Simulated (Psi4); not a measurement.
Nuclear repulsion and electron count by hand

System: CF3 (SMILES F[C-](F)F), charge -1, singlet, geometry from GFN2-xTB (a gas-phase anion, which may not be bound at this level). Level: PBE/STO-3G in Psi4. Sums are taken with unrounded values, so a last digit can differ.

Coordinates (Å):

```
atom         x         y         z
----  --------  --------  --------
C1     0.01018  -0.00657   0.53245
F2    -0.01808   1.27792  -0.10227
F3     1.11098  -0.62281  -0.14732
F4    -1.09969  -0.65073  -0.10538
```

Problem. Work out the nuclear repulsion energy and the numbers of alpha and beta electrons.

Solution. In atomic units each pair adds Z_i Z_j / r_ij, with r in bohr (1 bohr = 0.529177 Å).
| pair | r (Å) | r (bohr) | Z_i Z_j | term (Eh) |
|---|---|---|---|---|
| C1-F2 | 1.4330 | 2.7080 | 54 | 19.9406 |
| C1-F3 | 1.4330 | 2.7080 | 54 | 19.9406 |
| C1-F4 | 1.4330 | 2.7080 | 54 | 19.9406 |
| F2-F3 | 2.2112 | 4.1786 | 81 | 19.3843 |
| F2-F4 | 2.2112 | 4.1786 | 81 | 19.3843 |
| F3-F4 | 2.2112 | 4.1786 | 81 | 19.3843 |
The sum is 117.9748 Eh; Psi4 gives 117.9748 Eh. The atomic numbers add up to 33, so at charge -1 there are 34 electrons; multiplicity 1 means 0 unpaired, so 17 alpha and 17 beta.
